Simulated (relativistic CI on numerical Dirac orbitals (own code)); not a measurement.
## Energy levels of Ba IX

Method of calculation: Dirac-Coulomb-Breit CI, separate exchange-only KLI orbitals for each configuration, a model potential for QED, valence Slater integrals scaled by 0.9, P86 correlation estimate, and configurations built on the next ion tied to the tabulated ionisation energy (semi-empirical) (own radial code, finite nucleus).

CI space (outside the closed core [Kr]): 4d10 5s2, 4d10 5s 5d, 4d10 5s 6s, 4d10 5s 6p, 4d10 5s 5p, 4d10 5s 6d, 4d10 5s 7s, 4d10 5s 5f, 4d10 5s 6f, 4d10 5p2, 4d10 4f2, 4d10 5s 4f, 4d10 4f 5p, 4d10 5d2, 4d10 5p 5d, 4d10 5s 5g, 4d10 4f 5d, 4d9 5s2 4f, 4d10 5f2, 4d10 5p 5f, 4d10 4f 5f, 4d10 5g2, 4d10 5p 5g, 4d8 5s2 5p2. Levels of other configurations are missing.

| No. | Configuration | Term | J | E (cm⁻¹) | % | Lifetime (s) | jj configuration (%) |
| --- | --- | --- | --- | --- | --- | --- | --- |
| 1 | 4d10 5s2 | 1S | 0 | 0 | 98 |  | closed (98) |
| 2 | 4d10 5s 5p | 3P° | 0 | 117021 | 100 |  | 5s 5p1/2 (100) |
| 3 | 4d10 5s 5p | 3P° | 1 | 122839 | 95 | 5.42e-09 | 5s 5p1/2 (85) |
| 4 | 4d10 5s 5p | 3P° | 2 | 142329 | 100 | 1.04e-02 | 5s 5p3/2 (100) |
| 5 | 4d10 5s 5p | 1P° | 1 | 176328 | 93 | 8.51e-11 | 5s 5p3/2 (84) |
| 6 | 4d10 5s 4f | 3F° | 2 | 236951 | 100 | 5.31e-04 | 5s 4f5/2 (100) |
| 7 | 4d10 5s 4f | 3F° | 3 | 237412 | 99 | 7.06e-04 | 5s 4f5/2 (65) |
| 8 | 4d10 5s 4f | 3F° | 4 | 238142 | 100 | 1.34e-03 | 5s 4f7/2 (100) |
| 9 | 4d10 5s 4f | 1F° | 3 | 245155 | 99 | 6.33e-03 | 5s 4f7/2 (64) |
| 10 | 4d10 5p2‡ | 3P | 0 | 270383 | 87 | 1.08e-10 | 5p1/2^2 (93) |
| 11 | 4d10 5p2‡ | 3P | 1 | 287058 | 100 | 8.71e-11 | 5p1/2 5p3/2 (100) |
| 12 | 4d10 5p2‡ | 1D | 2 | 287655 | 60 | 1.91e-10 | 5p1/2 5p3/2 (92) |
| 13 | 4d10 5p2‡ | 3P | 2 | 310984 | 67 | 9.73e-11 | 5p3/2^2 (94) |
| 14 | 4d10 5p2‡ | 1S | 0 | 339520 | 85 | 7.33e-11 | 5p3/2^2 (91) |
| 15 | 4d10 5s 5d | 3D | 2 | 360981 | 60 | 5.26e-11 | 5s 5d3/2 (54) |
| 16 | 4d10 5s 5d | 3D | 1 | 361715 | 95 | 3.51e-11 | 5s 5d3/2 (95) |
| 17 | 4d10 5s 5d | 3D | 3 | 362124 | 46 | 8.43e-11 | 5s 5d5/2 (46) |
| 18 | 4d10 4f 5p‡ | 3G | 3 | 363903 | 58 | 2.27e-10 | 4f5/2 5p1/2 (85) |
| 19 | 4d10 4f 5p‡ | 3F | 2 | 367586 | 43 | 7.56e-11 | 4f5/2 5p1/2 (51) |
| 20 | 4d10 4f 5p‡ | 3G | 4 | 368334 | 44 | 3.05e-10 | 4f7/2 5p1/2 (93) |
| 21 | 4d10 5s 5d | 3D | 3 | 370365 | 41 | 7.13e-11 | 4f7/2 5p1/2 (45) |
| 22 | 4d10 5s 5d | 1D | 2 | 380703 | 42 | 5.77e-11 | 5s 5d5/2 (28) |
| 23 | 4d10 4f 5p‡ | 3G | 3 | 385491 | 37 | 2.02e-10 | 4f5/2 5p3/2 (90) |
| 24 | 4d10 4f 5p‡ | 3F | 4 | 387607 | 53 | 1.91e-10 | 4f7/2 5p3/2 (64) |
| 25 | 4d10 4f 5p‡ | 3G | 5 | 390973 | 100 | 1.90e-10 | 4f7/2 5p3/2 (100) |
| 26 | 4d10 4f 5p‡ | 3D | 3 | 394111 | 70 | 1.13e-10 | 4f7/2 5p3/2 (78) |
| 27 | 4d10 4f 5p‡ | 3D | 2 | 396293 | 83 | 9.60e-11 | 4f5/2 5p3/2 (65) |
| 28 | 4d10 4f 5p‡ | 3D | 1 | 398676 | 95 | 1.03e-10 | 4f5/2 5p3/2 (95) |
| 29 | 4d10 4f 5p‡ | 1G | 4 | 399239 | 85 | 1.91e-10 | 4f5/2 5p3/2 (63) |
| 30 | 4d10 4f 5p‡ | 1D | 2 | 417815 | 55 | 3.49e-11 | 4f7/2 5p3/2 (49) |
| 31 | 4d10 4f2‡ | 3H | 4 | 475411 | 99 | 4.79e-06 | 4f5/2^2 (81) |
| 32 | 4d10 4f2‡ | 3H | 5 | 476197 | 100 | 4.40e-04 | 4f5/2 4f7/2 (100) |
| 33 | 4d10 4f2‡ | 3H | 6 | 477073 | 100 | 9.99e-04 | 4f7/2^2 (84) |
| 34 | 4d10 4f2‡ | 3F | 2 | 480698 | 100 | 5.71e-08 | 4f5/2^2 (60) |
| 35 | 4d10 4f2‡ | 3F | 3 | 481174 | 100 | 6.51e-08 | 4f5/2 4f7/2 (100) |
| 36 | 4d10 4f2‡ | 3F | 4 | 481385 | 71 | 4.96e-08 | 4f5/2 4f7/2 (77) |
| 37 | 4d10 5p 5d‡ | 3F° | 2 | 481562 | 83 | 1.89e-10 | 5p1/2 5d3/2 (97) |
| 38 | 4d10 5s 6s | 3S | 1 | 482419 | 100 | 2.33e-11 | 5s 6s (100) |
| 39 | 4d10 4f2‡ | 1G | 4 | 482659 | 71 | 3.14e-08 | 4f7/2^2 (87) |
| 40 | 4d10 5s 6s | 1S | 0 | 492218 | 97 | 2.64e-11 | 5s 6s (97) |
| 41 | 4d10 5p 5d‡ | 3F° | 3 | 492394 | 89 | 1.62e-10 | 5p1/2 5d5/2 (72) |
| 42 | 4d10 4f2‡ | 1D | 2 | 494205 | 96 | 9.33e-10 | 4f7/2^2 (41) |
| 43 | 4d10 4f2‡ | 1I | 6 | 497141 | 100 | 4.97e-04 | 4f5/2 4f7/2 (84) |
| 44 | 4d10 4f2‡ | 3P | 0 | 498581 | 100 | 1.04e-08 | 4f5/2^2 (60) |
| 45 | 4d10 4f2‡ | 3P | 1 | 498759 | 100 | 1.64e-08 | 4f5/2 4f7/2 (100) |
| 46 | 4d10 5p 5d‡ | 1D° | 2 | 499023 | 47 | 4.63e-11 | 5p1/2 5d5/2 (83) |
| 47 | 4d10 4f2‡ | 3P | 2 | 499087 | 98 | 1.19e-08 | 4f7/2^2 (48) |
| 48 | 4d10 5p 5d‡ | 3D° | 1 | 506140 | 64 | 2.56e-11 | 5p1/2 5d3/2 (89) |
| 49 | 4d10 5p 5d‡ | 3F° | 4 | 508691 | 98 | 2.41e-10 | 5p3/2 5d5/2 (98) |
| 50 | 4d10 5p 5d‡ | 1D° | 2 | 516021 | 36 | 3.44e-11 | 5p3/2 5d3/2 (46) |
| 51 | 4d10 5p 5d‡ | 3P° | 0 | 523779 | 94 | 3.83e-11 | 5p3/2 5d3/2 (94) |
| 52 | 4d10 5p 5d‡ | 3D° | 3 | 524550 | 81 | 2.46e-11 | 5p3/2 5d5/2 (44) |
| 53 | 4d10 5p 5d‡ | 3P° | 1 | 524979 | 68 | 3.19e-11 | 5p3/2 5d3/2 (88) |
| 54 | 4d10 5p 5d‡ | 3D° | 2 | 526882 | 49 | 2.95e-11 | 5p3/2 5d5/2 (54) |
| 55 | 4d10 4f2‡ | 1S | 0 | 527201 | 96 | 1.14e-07 | 4f7/2^2 (58) |
| 56 | 4d10 5s 6p | 3P° | 0 | 541899 | 96 | 6.25e-11 | 5s 6p1/2 (96) |
| 57 | 4d10 5p 5d‡ | 1F° | 3 | 542127 | 71 | 2.45e-11 | 5p3/2 5d5/2 (48) |
| 58 | 4d10 5s 6p | 3P° | 1 | 542722 | 78 | 5.82e-11 | 5s 6p1/2 (95) |
| 59 | 4d10 5p 5d‡ | 1P° | 1 | 549292 | 77 | 3.49e-11 | 5p3/2 5d5/2 (74) |
| 60 | 4d10 5s 6p | 3P° | 2 | 551088 | 99 | 7.27e-11 | 5s 6p3/2 (99) |
| 61 | 4d10 5s 6p | 1P° | 1 | 554180 | 80 | 5.70e-11 | 5s 6p3/2 (96) |
| 62 | 4d10 4f 5d‡ | 1G° | 4 | 585634 | 80 | 4.48e-11 | 4f5/2 5d3/2 (42) |
| 63 | 4d10 4f 5d‡ | 3F° | 2 | 587065 | 80 | 4.01e-11 | 4f5/2 5d3/2 (73) |
| 64 | 4d10 4f 5d‡ | 3F° | 3 | 588231 | 76 | 3.97e-11 | 4f7/2 5d3/2 (48) |
| 65 | 4d10 4f 5d‡ | 3H° | 4 | 588770 | 74 | 4.29e-11 | 4f5/2 5d3/2 (51) |
| 66 | 4d10 4f 5d‡ | 3F° | 4 | 590122 | 42 | 3.95e-11 | 4f7/2 5d5/2 (60) |
| 67 | 4d10 4f 5d‡ | 3H° | 5 | 590653 | 95 | 4.62e-11 | 4f7/2 5d3/2 (63) |
| 68 | 4d10 4f 5d‡ | 3G° | 3 | 590700 | 75 | 3.70e-11 | 4f5/2 5d3/2 (73) |
| 69 | 4d10 5s 5f | 3F° | 2 | 591293 | 85 | 2.82e-11 | 5s 5f5/2 (85) |
| 70 | 4d10 5s 5f | 3F° | 3 | 591996 | 71 | 2.99e-11 | 5s 5f7/2 (37) |

Energies count from the lowest computed level; ° marks odd parity; lifetimes are radiative, by E1, M1, E2 decay to levels of this space only; some are left blank where a channel outside the calculation adds to the decay or the decay crosses a small, uncertain gap. Filled j subshells are mostly left out of the jj labels. ‡ marks configurations that were not tied to measured data.

The mean weight of the leading LS term, summed over parents, in these 70 levels is 80 %, and that of the leading jj configuration (from the same eigenvectors) 76 %.

Configurations that consist of the next ion and one excited electron were tied to the tabulated ionisation energy; Rydberg ones are usually within 1,000 to 3,000 cm⁻¹ and the lowest ones within about 6,000 (9,000 in d shells), while levels on excited terms of the next ion carry the error of that term, and the other configurations can be misplaced by 10,000 cm⁻¹ or more. Rates follow the energies as ν³ (E1, M1) or ν⁵ (E2), so rates, branching and lifetimes can be off by large factors. Levels and lines within the n = 5 or 6 shells can be off by up to 10 % or somewhat more, and those that change n by about 2 %, since core polarisation is missing. Levels that differ in their count of f electrons can be misplaced by several ten thousand cm⁻¹, since the correlation energy of f electrons is missing or only estimated; rates across such gaps can be off by orders of magnitude.

LS names give the leading component of a level, which can be under half, so a name can repeat, a term be missing and a line seem to break the LS rules.

Time and hardware: the run behind this needed 3 s (wall time) on one thread (processor not recorded).
